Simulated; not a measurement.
All-electron atom: Ne in [Ne] (the NIST ground configuration).

Calculated with a radial shooting solver on a logarithmic mesh with Libxc functionals: scalar-relativistic Kohn-Sham, r2SCAN, spin-polarised, spherical densities, finite nucleus; meta-GGA in the generalised Kohn-Sham scheme; Fermi nuclear charge, rms radius 3.0055 fm.

Energy parts (hartree):
part                      energy
total                 -129.08272
kinetic                129.05967
electron-nucleus      -311.72983
Hartree                 66.07115
exchange-correlation   -12.48370

Orbitals (lengths in bohr, moments of r in powers of bohr; r(max) is where P^2 peaks; r(90%) holds 90 % of the orbital's charge):
| orbital | occ. | eigenvalue (hartree) | <r^4> | r(90%) | r(max) | <1/r> |
|---|---|---|---|---|---|---|
| 1s | 2 | -30.78950 | 0.002961 | 0.282 | 0.1026 | 9.630 |
| 2s | 2 | -1.41072 | 1.942 | 1.45 | 0.6801 | 1.640 |
| 2p | 6 | -0.51331 | 4.404 | 1.72 | 0.6254 | 1.439 |

The highest occupied level is 2p at -13.968 eV. Summed over all electrons, <r^2> = 9.625 bohr^2, which gives a Langevin (diamagnetic) susceptibility term of -7.62 x 10^-6 cm^3/mol. The density falls to 0.001 e/bohr^3 at r = 2.94 bohr. For comparison, the ionisation energy in NIST's Atomic Spectra Database is 21.565 eV (measured). In exact Kohn-Sham theory the highest level is minus the ionisation energy, but local and semilocal functionals leave it too shallow, through self-interaction and a potential that decays too fast; potentials with the right tail come closer.

Time and hardware: the calculation behind this took 0.08 s (wall time) on one thread (processor not recorded).
